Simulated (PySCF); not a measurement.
A series of related molecules.

All values: CAM-B3LYP/def2-SVPD (PySCF) at PBE0-D3(BJ)/def2-SVP geometries, gas phase, one conformer each. Core orbitals are frozen in the response; Δα² is half the sum of the squared differences of the principal polarisabilities.

Task: Rank by mean static polarisability, highest first.
A. `C1N(CCC1)C1CC1`
B. `COC1CC1`
C. `FC(F)(F)C(F)(F)C1CC1`
D. `CSC1CC1`
E. `NCC1CC1`
F. `CN(C)C(=O)C1CC1`

Result: A (12.81 Å³), F (12.26 Å³), D (10.12 Å³), C (9.04 Å³), E (8.36 Å³), B (7.78 Å³).

Task: Rank by vertical ionisation energy (ΔSCF), lowest first.
A. `FC(F)(F)C(F)(F)C1CC1`
B. `COC1CC1`
C. `BC1CC1`
D. `C1CCN(C2CC2)C1`
E. `[SiH3]NC1CC1`
F. `CCOC1CC1`

Result: D (8.20 eV), E (8.99 eV), F (9.44 eV), B (9.57 eV), C (10.77 eV), A (11.58 eV).

Task: Rank by dipole moment, highest first.
A. `[CH3:1][CH2:2][O:3][CH:4]1[CH2:5][CH2:6]1` with C1–C2–O3–C4 179°, C2–O3–C4–C5 -83°
B. `[CH3:1][N:2]([CH3:3])[C:4](=[O:5])[CH:6]1[CH2:7][CH2:8]1` with N2–C4–C6–C7 -155°
C. `[F:1][C:2]([F:3])([F:4])[C:5]([F:6])([F:7])[CH:8]1[CH2:9][CH2:10]1` with C2–C5–C8–C9 85°
D. `[CH2:1]1[CH2:2][CH2:3][N:4]([CH:5]2[CH2:6][CH2:7]2)[CH2:8]1` with C3–N4–C5–C6 87°, C8–C1–C2–C3 -1°, C1–C2–C3–N4 25°, C2–C3–N4–C5 85°, N4–C5–C6–C7 108°
E. `[CH2:1]=[N:2][CH:3]1[CH2:4][CH2:5]1` with C1–N2–C3–C4 -146°
F. `[SiH3:1][S:2][CH:3]1[CH2:4][CH2:5]1` with Si1–S2–C3–C4 142°

Result: B (3.71 D), C (2.72 D), F (1.60 D), E (1.44 D), A (1.19 D), D (0.94 D).

All values together:

```csv
SMILES,formula,μ (D),HOMO (eV),LUMO (eV),α (Å³),Δα (Å³),electrons,α per electron (Å³),ΔSCF removal energy (eV)
[SiH3]SC1CC1,C3H8SSi,1.60,-8.24,1.01,12.33,4.12,56,0.220,9.03
CN(C)C(=O)C1CC1,C6H11NO,3.71,-8.28,1.15,12.26,4.49,62,0.198,8.92
BC1CC1,C3H7B,1.21,-9.83,-0.06,7.41,2.03,30,0.247,10.77
CSC1CC1,C4H8S,1.65,-7.66,1.27,10.12,3.08,48,0.211,8.56
C=NC1CC1,C4H7N,1.44,-8.83,0.84,8.45,4.13,38,0.222,–
FC(F)(F)C(F)(F)C1CC1,C5H5F5,2.72,-10.72,1.24,9.04,1.57,80,0.113,11.58
CCOC1CC1,C5H10O,1.19,-8.64,1.50,9.61,2.38,48,0.200,9.44
NCC1CC1,C4H9N,1.18,-8.34,1.50,8.36,1.63,40,0.209,9.42
C1CCN(C2CC2)C1,C7H13N,0.94,-7.60,1.40,12.81,2.76,62,0.207,8.20
COC1CC1,C4H8O,1.26,-8.69,1.50,7.78,1.72,40,0.194,9.57
[SiH3]NC1CC1,C3H9NSi,1.04,-8.25,1.27,10.37,2.52,48,0.216,8.99
```

Conformers: `[SiH3:1][S:2][CH:3]1[CH2:4][CH2:5]1` with Si1–S2–C3–C4 142°; `[CH3:1][N:2]([CH3:3])[C:4](=[O:5])[CH:6]1[CH2:7][CH2:8]1` with N2–C4–C6–C7 -155°; `[BH2:1][CH:2]1[CH2:3][CH2:4]1` with H–B1–C2–C3 35° and -145°; `[CH3:1][S:2][CH:3]1[CH2:4][CH2:5]1` with C1–S2–C3–C4 145°; `[CH2:1]=[N:2][CH:3]1[CH2:4][CH2:5]1` with C1–N2–C3–C4 -146°; `[F:1][C:2]([F:3])([F:4])[C:5]([F:6])([F:7])[CH:8]1[CH2:9][CH2:10]1` with C2–C5–C8–C9 85°; `[CH3:1][CH2:2][O:3][CH:4]1[CH2:5][CH2:6]1` with C1–C2–O3–C4 179°, C2–O3–C4–C5 -83°; `[NH2:1][CH2:2][CH:3]1[CH2:4][CH2:5]1` with H–N1–C2–C3 -62° and 180°, N1–C2–C3–C4 157°; `[CH2:1]1[CH2:2][CH2:3][N:4]([CH:5]2[CH2:6][CH2:7]2)[CH2:8]1` with C3–N4–C5–C6 87°, C8–C1–C2–C3 -1°, C1–C2–C3–N4 25°, C2–C3–N4–C5 85°, N4–C5–C6–C7 108°; `[CH3:1][O:2][CH:3]1[CH2:4][CH2:5]1` with C1–O2–C3–C4 -152°; `[SiH3:1][NH:2][CH:3]1[CH2:4][CH2:5]1` with Si1–N2–C3–C4 -137°.

A dash marks a removal energy that wasn't run or isn't settled.

Task: By how much does the ΔSCF value exceed −ε(HOMO) over the species that have both?

Result: By 0.60 to 1.07 eV, 0.82 eV on average, over 10 species.

Run times: 11 timed runs behind this (TDDFT CAM-B3LYP/def2-SVPD; inputs of 11 to 21 atoms) took 37 s to 5.1 min of wall time each (median 73 s), on one thread of various AMD EPYC and Arm Neoverse processors (where recorded). Some hosts were shared with other jobs.
